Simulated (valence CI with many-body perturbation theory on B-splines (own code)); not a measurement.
# E1 line list for Lr XXII

Level of theory: relativistic CI+MBPT: four valence electrons over a frozen Dirac-Fock core [Xe] 4f14 5d10, radial functions for each j: 8 s, 8 p, 9 d, 9 f, 6 g, 3 h, 2 i, with the one-electron correlation potential Σ1, the two-electron term Σ2, the three-electron term Σ3, Breit, model QED; selected CI, second order for the rest (own B-spline code, finite nucleus).

No measured levels were compared; by estimate terms of the open shell hold to a few per cent of their energy, and close levels can change places; configurations with another count of f electrons can be misplaced by thousands of cm⁻¹. Core correlation moves these levels by up to 16000 cm⁻¹, and in measured spectra 5 to 20 % of such shifts remained as error; rates that hang on mixing are uncertain with them.

Lines 101 to 150 of 193 in falling wavelength, among levels below 26.566 eV, chosen from the strongest by gf and those to the six lowest levels. Wavelengths and rates use the calculated energies, so an error of 2000 cm⁻¹ moves a line at 73.29 nm by 1.5 % and its rate by three times that or more. Electric multipoles are in the length gauge, E1 and E2 with the static RPA response of the core. Weak lines are less certain than strong ones. Lines between different terms over intervals too small for the method are left out, as are lines whose strength nearly cancels. Where a level lies close to another of its J and parity, the split of strength between their lines is uncertain. The highest levels of a list are the least certain.

Levels are named by their leading jj configuration (3d3/2^4 stands for four electrons in 3d with j = 3/2), which in mixed levels can hold well under half, so a name can repeat and another be missing. Letters in brackets count levels of one name in rising energy.

```csv
λ vac (nm),Upper,Lower,A (s⁻¹),S (a.u.) with core polarisation,S without
73.29,(5f5/2 5f7/2^2 6s) J=2 [a],(5f5/2 5f7/2 6s^2) J=1,2.99e+06,2.90e-03,4.27e-03
73.06,(5f5/2^2 5f7/2 6s) J=6 [b],(5f5/2 5f7/2 6s^2) J=5,3.29e+05,8.23e-04,1.20e-03
73.02,(5f5/2 5f7/2^2 6s) J=5 [c],(5f7/2^2 6s^2) J=4,3.99e+04,8.44e-05,1.22e-04
72.78,(5f5/2^2 5f7/2 6s) J=1 [b],(5f5/2^2 6s^2) J=0,4.35e+05,2.48e-04,3.58e-04
72.41,(5f5/2^2 5f7/2 6s) J=3 [c],(5f5/2 5f7/2 6s^2) J=3,1.29e+04,1.69e-05,2.72e-05
72.30,(5f5/2^2 5f7/2 6s) J=3 [c],(5f5/2 5f7/2 6s^2) J=4,1.95e+05,2.54e-04,3.77e-04
71.67,(5f5/2^2 5f7/2 6s) J=4 [c],(5f5/2 5f7/2 6s^2) J=5,6.71e+02,1.10e-06,1.30e-06
71.39,(5f5/2^3 6s) J=3,(5f5/2^2 6s^2) J=2,5.19e+05,6.52e-04,9.57e-04
71.07,(5f5/2^2 5f7/2 6s) J=5 [c],(5f5/2 5f7/2 6s^2) J=4,2.48e+04,4.83e-05,6.98e-05
70.78,(5f5/2 5f7/2^2 6s) J=1,(5f5/2 5f7/2 6s^2) J=1,1.02e+05,5.37e-05,7.37e-05
70.67,(5f5/2^2 5f7/2 6s) J=2 [c],(5f5/2 5f7/2 6s^2) J=3,1.34e+06,1.17e-03,1.72e-03
70.08,(5f5/2 5f7/2^2 6s) J=0,(5f5/2 5f7/2 6s^2) J=1,2.13e+06,3.62e-04,5.30e-04
69.31,(5f5/2 5f7/2^2 6s) J=3 [a],(5f5/2 5f7/2 6s^2) J=2,3.07e+05,3.53e-04,5.16e-04
69.02,(5f5/2 5f7/2^2 6s) J=2 [a],(5f5/2 5f7/2 6s^2) J=2,1.27e+05,1.03e-04,1.50e-04
68.70,(5f5/2^2 5f7/2 6s) J=1 [c],(5f5/2^2 6s^2) J=0,7.56e+05,3.63e-04,5.35e-04
68.16,(5f5/2^2 5f7/2 6s) J=2 [a],(5f5/2^2 6s^2) J=2,2.33e+05,1.82e-04,2.69e-04
67.78,(5f5/2^2 5f7/2 6s) J=5 [c],(5f5/2 5f7/2 6s^2) J=5,1.32e+06,2.24e-03,3.30e-03
67.64,(5f5/2^2 5f7/2 6s) J=3 [d],(5f5/2 5f7/2 6s^2) J=3,1.42e+05,1.52e-04,2.22e-04
67.60,(5f5/2^2 5f7/2 6s) J=3 [a],(5f5/2^2 6s^2) J=2,5.31e+05,5.66e-04,8.39e-04
67.54,(5f5/2^2 5f7/2 6s) J=3 [d],(5f5/2 5f7/2 6s^2) J=4,5.91e+04,6.29e-05,9.29e-05
67.35,(5f5/2^2 5f7/2 6s) J=6 [c],(5f5/2 5f7/2 6s^2) J=5,1.37e+06,2.68e-03,3.96e-03
67.21,(5f5/2 5f7/2^2 6s) J=2 [b],(5f5/2 5f7/2 6s^2) J=1,8.42e+04,6.31e-05,9.57e-05
67.11,(5f5/2^2 5f7/2 6s) J=5 [a],(5f5/2^2 6s^2) J=4,2.11e+04,3.46e-05,4.88e-05
66.91,(5f5/2^2 5f7/2 6s) J=5 [d],(5f5/2 5f7/2 6s^2) J=4,7.54e+04,1.23e-04,1.80e-04
66.78,(5f5/2 5f7/2^2 6s) J=1,(5f5/2 5f7/2 6s^2) J=2,8.58e+05,3.78e-04,5.41e-04
66.08,(5f5/2^2 5f7/2 6s) J=2 [d],(5f5/2 5f7/2 6s^2) J=3,2.77e+05,1.97e-04,2.92e-04
65.98,(5f5/2^3 6s) J=3,(5f5/2^2 6s^2) J=4,2.31e+02,2.29e-07,4.70e-07
65.29,(5f5/2 5f7/2^2 6s) J=3 [b],(5f5/2 5f7/2 6s^2) J=2,2.26e+05,2.18e-04,3.18e-04
65.21,(5f5/2 5f7/2^2 6s) J=5 [b],(5f5/2 5f7/2 6s^2) J=6,1.95e+05,2.93e-04,4.33e-04
64.75,(5f5/2 5f7/2^2 6s) J=5 [a],(5f5/2 5f7/2 6s^2) J=4,3.25e+04,4.78e-05,7.28e-05
64.62,(5f5/2^2 5f7/2 6s) J=4 [d],(5f5/2 5f7/2 6s^2) J=3,2.90e+05,3.47e-04,5.09e-04
64.53,(5f5/2^2 5f7/2 6s) J=4 [d],(5f5/2 5f7/2 6s^2) J=4,6.05e+04,7.23e-05,1.11e-04
64.00,(5f5/2 5f7/2^2 6s) J=6 [c],(5f5/2 5f7/2 6s^2) J=6,4.52e+05,7.60e-04,1.13e-03
63.98,(5f5/2^2 5f7/2 6s) J=5 [d],(5f5/2 5f7/2 6s^2) J=5,2.44e+05,3.47e-04,5.12e-04
63.85,(5f5/2 5f7/2^2 6s) J=4 [a],(5f5/2 5f7/2 6s^2) J=3,9.57e+05,1.11e-03,1.64e-03
63.77,(5f5/2 5f7/2^2 6s) J=4 [a],(5f5/2 5f7/2 6s^2) J=4,1.81e+05,2.08e-04,3.16e-04
63.66,(5f5/2^2 5f7/2 6s) J=4 [a],(5f5/2^2 6s^2) J=4,2.73e+05,3.13e-04,4.63e-04
63.60,(5f5/2 5f7/2^2 6s) J=2 [b],(5f5/2 5f7/2 6s^2) J=2,2.54e+06,1.61e-03,2.35e-03
63.47,(5f5/2^2 5f7/2 6s) J=1 [a],(5f5/2^2 6s^2) J=2,1.84e+06,6.96e-04,1.02e-03
62.90,(5f5/2 5f7/2^2 6s) J=6 [a],(5f5/2 5f7/2 6s^2) J=5,2.27e+04,3.63e-05,5.58e-05
62.88,(5f5/2^2 5f7/2 6s) J=2 [b],(5f5/2^2 6s^2) J=2,2.28e+06,1.40e-03,2.04e-03
62.73,(5f5/2^2 5f7/2 6s) J=3 [a],(5f5/2^2 6s^2) J=4,2.69e+03,2.29e-06,3.43e-06
62.01,(5f5/2 5f7/2^2 6s) J=5 [a],(5f5/2 5f7/2 6s^2) J=5,4.93e+05,6.39e-04,9.49e-04
61.95,(5f5/2^2 5f7/2 6s) J=3 [b],(5f5/2^2 6s^2) J=2,5.25e+02,4.31e-07,5.34e-07
61.81,(5f5/2^2 5f7/2 6s) J=4 [d],(5f5/2 5f7/2 6s^2) J=5,9.46e+05,9.92e-04,1.47e-03
61.78,(5f5/2 5f7/2^2 6s) J=3 [a],(5f5/2 5f7/2 6s^2) J=3,3.91e+05,3.19e-04,4.61e-04
61.76,(5f5/2^2 5f7/2 6s) J=5 [b],(5f5/2^2 6s^2) J=4,1.35e+05,1.73e-04,2.50e-04
61.71,(5f5/2 5f7/2^2 6s) J=3 [a],(5f5/2 5f7/2 6s^2) J=4,5.68e+02,4.61e-07,4.77e-07
61.68,(5f5/2 5f7/2^2 6s) J=1,(5f5/2^2 6s^2) J=0,6.83e+05,2.37e-04,3.57e-04
61.55,(5f5/2 5f7/2^2 6s) J=2 [a],(5f5/2 5f7/2 6s^2) J=3,8.42e+05,4.85e-04,7.08e-04
```

The run behind this took 7.6 min (wall time) on one thread of Arm Neoverse V1. The host was shared with other jobs, which can slow a run.
